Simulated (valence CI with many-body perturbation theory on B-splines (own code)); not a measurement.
Rf²³⁺: magnetic and hyperfine properties of the levels

Computed by relativistic CI+MBPT: three valence electrons over a frozen Dirac-Fock core [Xe] 4f14 5d10, a basis of 8 s, 8 p, 9 d, 9 f, 6 g, 3 h, 2 i functions for each j, with the one-electron correlation potential Σ1, the two-electron term Σ2, the three-electron term Σ3, Breit, model QED; selected CI, second order for the rest (own B-spline code, finite nucleus).

No measured levels were compared; by estimate terms of the open shell hold to a few per cent of their energy, and close levels can change places; configurations with another count of f electrons can be misplaced by thousands of cm⁻¹. Core correlation moves these levels by up to 13000 cm⁻¹, and in measured spectra 5 to 20 % of such shifts remained as error; rates that hang on mixing are uncertain with them. The start configuration was taken from a lighter ion of the sequence.

A/g_I is the dipole constant over the nuclear g factor μ/I (μ in nuclear magnetons, uniformly magnetised nucleus), B/Q the quadrupole constant per barn. Both hold the static response of the core; the bare values leave it out. Large factors of s and p1/2 electrons are usually good to 5 to 10 %; those of open d and f shells near neutrality can be off by tens of per cent, and small factors of p3/2, d and f electrons come from cancelling terms and can be off by a factor of two or in sign, in half-filled shells by more. B is blank for J = 1/2, where it vanishes, and for nearly pure S terms. Energies count from the lowest level.

Levels are named by their leading jj configuration (3d3/2^4 stands for four electrons in 3d with j = 3/2), which in mixed levels can hold well under half, so a name can repeat and another be missing. Letters in brackets count levels of one name in rising energy.

| Level | E (cm⁻¹) | g | A/g_I (MHz) | A/g_I bare | B/Q (MHz/b) | B/Q bare |
| --- | --- | --- | --- | --- | --- | --- |
| (5f5/2 6s^2) J=5/2 | 0.0 | 0.855 | 2850 | 3160 | 5340 | 4150 |
| (5f7/2 6s^2) J=7/2 | 38592 | 1.141 | 1880 | 2350 | 6270 | 4490 |
| (5f5/2^2 6s) J=7/2 | 57110 | 0.697 | -107000 | -101000 | 4190 | 3210 |
| (5f5/2^2 6s) J=9/2 | 64871 | 0.984 | 101000 | 95600 | 4240 | 3240 |
| (5f5/2^2 6s) J=3/2 | 69980 | 0.488 | -195000 | -185000 | -1620 | -1200 |
| (5f5/2^2 6s) J=5/2 | 75990 | 1.050 | 178000 | 169000 | -2320 | -1750 |
| (5f5/2 5f7/2 6s) J=11/2 [a] | 95444 | 1.126 | 82700 | 79000 | 5420 | 3860 |
| (5f5/2 5f7/2 6s) J=9/2 [a] | 98919 | 1.073 | 6510 | 6920 | 3000 | 2050 |
| (5f5/2 5f7/2 6s) J=7/2 [a] | 100250 | 1.180 | 69400 | 66500 | -634 | -638 |
| (5f5/2 5f7/2 6s) J=9/2 [b] | 107610 | 1.053 | 31300 | 30200 | 2860 | 2080 |
| (5f5/2^2 6s) J=1/2 | 107610 | 2.390 | 902000 | 857000 |  |  |
| (5f5/2 5f7/2 6s) J=5/2 [a] | 109230 | 1.020 | -76500 | -71700 | -1090 | -933 |
| (5f5/2 5f7/2 6s) J=7/2 [b] | 111450 | 0.980 | -40600 | -37900 | 106 | 54.4 |
| (5f5/2 5f7/2 6s) J=13/2 | 116010 | 1.185 | 78200 | 75000 | 8080 | 5690 |
| (5f5/2 5f7/2 6s) J=3/2 [a] | 123840 | 1.372 | 18300 | 18500 | 2090 | 1430 |
| (5f5/2 5f7/2 6s) J=5/2 [b] | 123980 | 1.271 | 162000 | 154000 | -2810 | -2150 |
| (5f5/2 5f7/2 6s) J=11/2 [b] | 126570 | 0.993 | -67700 | -63300 | 9410 | 6810 |
| (5f5/2 5f7/2 6s) J=3/2 [b] | 133050 | 1.244 | 104000 | 99100 | -1750 | -1280 |
| (5f5/2^3) J=9/2 | 138750 | 0.795 | 4220 | 3610 | 778 | 638 |
| (5f7/2^2 6s) J=9/2 | 142010 | 1.205 | 112000 | 106000 | -157 | -66.6 |
| (5f5/2 5f7/2 6s) J=1/2 | 142860 | 0.998 | -233000 | -221000 |  |  |
| (5f7/2^2 6s) J=13/2 | 145730 | 1.119 | 78600 | 74800 | 10200 | 7460 |
| (5f7/2^2 6s) J=7/2 | 152140 | 1.071 | -103000 | -96600 | -949 | -719 |
| (5f7/2^2 6s) J=11/2 | 152930 | 1.022 | -72100 | -67800 | 8260 | 5970 |
| (5f5/2^3) J=3/2 | 159940 | 0.767 | 4200 | 3410 | -420 | -357 |
| (5f7/2^2 6s) J=5/2 | 162840 | 1.337 | 200000 | 190000 | -3900 | -2730 |
| (5f5/2^2 5f7/2) J=11/2 [a] | 170360 | 0.976 | 2500 | 2750 | 1680 | 1160 |
| (5f7/2^2 6s) J=3/2 | 172420 | 1.155 | -187000 | -175000 | -3130 | -2260 |
| (5f5/2^3) J=5/2 | 173770 | 0.779 | 4390 | 3590 | 782 | 599 |
| (5f5/2^2 5f7/2) J=9/2 [a] | 183250 | 1.006 | 2270 | 2830 | -1620 | -1240 |
| (5f5/2^2 5f7/2) J=13/2 | 188150 | 1.039 | 1920 | 2630 | 4200 | 2890 |
| (5f5/2^2 5f7/2) J=3/2 [a] | 189970 | 1.352 | -1070 | 1190 | -1350 | -1110 |
| (5f5/2^2 5f7/2) J=5/2 [a] | 189970 | 0.967 | 2550 | 2650 | -3240 | -2410 |
| (5f5/2^2 5f7/2) J=7/2 [a] | 191900 | 1.007 | 2260 | 2780 | -3530 | -2620 |
| (5f5/2^2 5f7/2) J=15/2 | 199780 | 1.068 | 1640 | 2580 | 7320 | 5030 |
| (5f5/2^2 5f7/2) J=7/2 [b] | 200090 | 1.065 | 1640 | 2230 | 1960 | 1320 |
| (5f7/2^2 6s) J=1/2 | 207640 | 1.944 | 993000 | 940000 |  |  |
| (5f5/2^2 5f7/2) J=1/2 | 208110 | 0.280 | 9410 | 7610 |  |  |
| (5f5/2^2 5f7/2) J=3/2 [b] | 208260 | 1.065 | 1740 | 2680 | 895 | 766 |
| (5f5/2^2 5f7/2) J=11/2 [b] | 208580 | 1.064 | 1640 | 2400 | 2760 | 1750 |

The calculation behind this needed 4 min of wall time on one thread of Intel Xeon Platinum 8259CL (Skylake/Cascade Lake). The host was shared, so the time is rough.
